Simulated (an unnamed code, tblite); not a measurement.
Removing and adding an electron: Be porphine (C₂₀H₁₂BeN₄). Charge 0, multiplicity 1. Geometry: PBE-D4/def2-SVP. The unnamed code, gas phase; energy differences of separate SCF runs; the oxidised species was run as a doublet alone; the reduced species was run as a doublet alone.

| atom | x (Å) | y (Å) | z (Å) |
| --- | --- | --- | --- |
| C1 | 2.560 | 3.275 | 0.902 |
| C2 | 2.676 | 2.575 | 2.073 |
| C3 | 1.847 | 1.404 | 1.926 |
| C4 | 1.715 | 0.448 | 2.923 |
| C5 | 0.921 | -0.682 | 2.789 |
| C6 | 0.790 | -1.672 | 3.830 |
| C7 | -0.063 | -2.626 | 3.345 |
| C8 | -0.435 | -2.197 | 2.018 |
| C9 | -1.300 | -2.921 | 1.210 |
| C10 | -1.662 | -2.514 | -0.066 |
| C11 | -2.563 | -3.273 | -0.900 |
| C12 | -2.682 | -2.572 | -2.070 |
| C13 | -1.851 | -1.401 | -1.924 |
| C14 | -1.719 | -0.446 | -2.921 |
| C15 | -0.920 | 0.681 | -2.789 |
| C16 | -0.786 | 1.670 | -3.832 |
| C17 | 0.069 | 2.622 | -3.348 |
| C18 | 0.439 | 2.194 | -2.020 |
| C19 | 1.303 | 2.919 | -1.211 |
| C20 | 1.661 | 2.515 | 0.066 |
| N21 | 1.216 | 1.359 | 0.691 |
| N22 | -0.167 | 0.997 | -1.668 |
| N23 | -1.219 | -1.358 | -0.690 |
| N24 | 0.169 | -0.998 | 1.667 |
| H25 | 3.031 | 4.221 | 0.610 |
| H26 | 3.266 | 2.813 | 2.966 |
| H27 | 2.267 | 0.592 | 3.862 |
| H28 | 1.296 | -1.625 | 4.802 |
| H29 | -0.422 | -3.544 | 3.826 |
| H30 | -1.717 | -3.859 | 1.599 |
| H31 | -3.034 | -4.219 | -0.609 |
| H32 | -3.273 | -2.808 | -2.963 |
| H33 | -2.271 | -0.589 | -3.860 |
| H34 | -1.292 | 1.622 | -4.804 |
| H35 | 0.430 | 3.539 | -3.830 |
| H36 | 1.721 | 3.857 | -1.601 |
| Be37 | 0.000 | 0.001 | 0.000 |

The xTB rows come from tblite. Single mean-field runs in def2-TZVP are fitted with def2-universal-jkfit. HOMO above LUMO, or a gap near zero within one spin, warns that the state may not be the lowest or that an electron is smeared out.

| level | −HOMO (eV) | vertical IE (eV) | −LUMO (eV) | vertical EA (eV) | HOMO–LUMO gap (eV) | IE − EA (eV) | remarks |
| --- | --- | --- | --- | --- | --- | --- | --- |
| GFN1-xTB | 10.55 | 12.37 | 8.78 | 7.00 | 1.76 | 5.38 | – |
| GFN2-xTB | 9.78 | 11.67 | 7.98 | 6.16 | 1.80 | 5.51 | – |
| PBE-D4/def2-TZVP | 5.06 | 6.86 | 2.91 | 1.25 | 2.15 | 5.61 | HOMO above zero (-1 doublet), gap within one spin near zero (+1 doublet), gap within one spin near zero (-1 doublet) |
| B97M-V/def2-TZVP | 5.04 | 6.71 | 2.78 | 1.13 | 2.25 | 5.58 | HOMO above zero (-1 doublet) |
| PBE0-D4/def2-TZVP | 5.61 | 6.81 | 2.37 | 1.26 | 3.23 | 5.55 | – |

   A HOMO above zero means that the electron is unbound at that level or that self-interaction error raises the level; the energy of removing that electron tells which. Raw xTB energy differences between charge states are shifted by several eV; the methods need an empirical correction for them. Sets without diffuse functions give affinities that are too small.

Wall-clock times with 37 atoms in the input: PBE0-D4/def2-TZVP single point in the unnamed code (3 runs), 7.5 to 18 s each on one NVIDIA H100 GPU, with 2 threads; PBE-D4/def2-TZVP single point in the unnamed code (3 runs), 6 to 12 s each on one NVIDIA H100 GPU, with 2 threads; B97M-V/def2-TZVP single point in the unnamed code (3 runs), 8.5 to 24 s each on one NVIDIA H100 GPU, with 2 threads. They ran on 2 threads of AMD EPYC 7R13, plus one NVIDIA H100 GPU. The hosts and some GPUs were shared, so the times are rough. The unnamed code was a development build.
